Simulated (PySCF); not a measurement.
Heavy-atom effects in SMILES [CH3][Cd][CH3], C2H6Cd

Geometry:
| atom | x (Å) | y (Å) | z (Å) |
| --- | --- | --- | --- |
| Cd1 | 0.024 | -0.015 | -0.003 |
| C2 | 0.006 | -0.033 | 2.112 |
| H3 | -0.456 | 0.886 | 2.505 |
| H4 | 1.026 | -0.101 | 2.520 |
| H5 | -0.569 | -0.891 | 2.495 |
| C6 | 0.026 | 0.015 | -2.118 |
| H7 | -1.003 | 0.001 | -2.511 |
| H8 | 0.558 | -0.856 | -2.529 |
| H9 | 0.520 | 0.924 | -2.497 |

Method: GIAO shieldings at PBE0/pcSseg-1 (x2c-TZVPall-2c with s functions decontracted on Cd), gas phase, finite nuclei, PBE0-D3(BJ)/def2-SVP geometry; PySCF integrals, density fitting.

Equivalent atoms are averaged.

Isotropic shieldings, scalar-relativistic X2C:
```csv
atoms,σ (ppm)
Cd1,3069
C2/C6,195.2
H3/H4/H5/H7/H8/H9,31.57
```

Task: What does spin–orbit coupling add to each value?

Result: 
```
            atoms  place against the nearest atom past Zn  spin change  σ, full (ppm)
              Cd1                                  itself         +718           3787
            C2/C6                                  bonded         -7.9          187.3
H3/H4/H5/H7/H8/H9                            2 bonds away        -0.06          31.51
```

Spin change: spin–orbit X2C less spin-free X2C; at a heavy nucleus it also holds the spin-dependent field terms, which shield all compounds of the element alike (a few ppm at F already). Among H and C the largest spin change is at C2/C6 (bonded): deshielded by 7.9 ppm, so its chemical shift rises against a spin-free estimate.

Task: How much does spin–orbit coupling lower the total energy, and what happens to the HOMO–LUMO gap?

Result: With screened-nuclear spin–orbit coupling the energy falls by 17.2 eV, nearly all of it in the cores of the heavy atoms; the gap goes from 6.89 to 6.83 eV.

Run times: of two timed runs behind this (inputs of 9 atoms), the shorter needed 30 s of wall time and the longer 90 s, on one thread of Arm Neoverse N1. The hosts were shared with other jobs.
